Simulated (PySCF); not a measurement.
Ligands exchanged one at a time, Ga H-F. Gas-phase values, no solvent. Strings in code marks are SMILES.

Quantity: redistribution energy (mixed species minus the weighted end members), in kcal/mol.

Starting species: `[GaH3]` (neutral, multiplicity 1). Species formed or compared: 1 of 3 H replaced by F: `[F][GaH2]` (neutral, multiplicity 1), with this geometry (Å):

```xyz
4

F     -1.2750    -1.0145    -0.1123
Ga     0.0981     0.0781     0.0089
H      1.4680    -0.6471     0.1414
H     -0.2911     1.5836    -0.0380
```

Q: What redistribution energy (mixed species minus the weighted end members) does SVWN5/6-31G* // PBE0-D3(BJ)/def2-TZVP (PySCF) give?

A: -4.81 kcal/mol.
